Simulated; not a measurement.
Zn, configuration [Ar] 3d9.5 4s2 5s0.5 (fractional occupations, a model configuration).

Calculated with a radial shooting solver on a logarithmic mesh with Libxc functionals: Dirac Kohn-Sham, PBE, spin-unpolarised, spherical densities, point nucleus; open shells fill j = l - 1/2 first.

Energy parts (eV):
part                       energy
total                  -48867.838
kinetic                 49776.889
electron-nucleus      -117723.144
Hartree                 21019.497
exchange-correlation    -1941.080

Orbitals (lengths in bohr, moments of r in powers of bohr):
orbital  occ.  eigenvalue (eV)   <1/r>
1s1/2       2        -9529.540   30.23
2s1/2       2        -1164.583   6.621
2p1/2       2        -1026.315   6.578
2p3/2       4        -1002.446   6.420
3s1/2       2        -135.5157   2.101
3p1/2       2         -91.6993   1.969
3p3/2       4         -88.6143   1.931
3d3/2       4         -16.2218   1.551
3d5/2     5.5         -15.8503   1.540
4s1/2       2          -8.9600  0.5324
5s1/2     0.5          -1.0897  0.1389

The highest occupied level is 5s1/2 at -1.090 eV. Summed over all electrons, <r^2> = 73.57 bohr^2, which gives a Langevin (diamagnetic) susceptibility term of -58.3 x 10^-6 cm^3/mol. The density falls to 0.001 e/bohr^3 at r = 4.01 bohr.

Run time: the calculation behind this took 0.14 s (wall time) on one thread (processor not recorded).
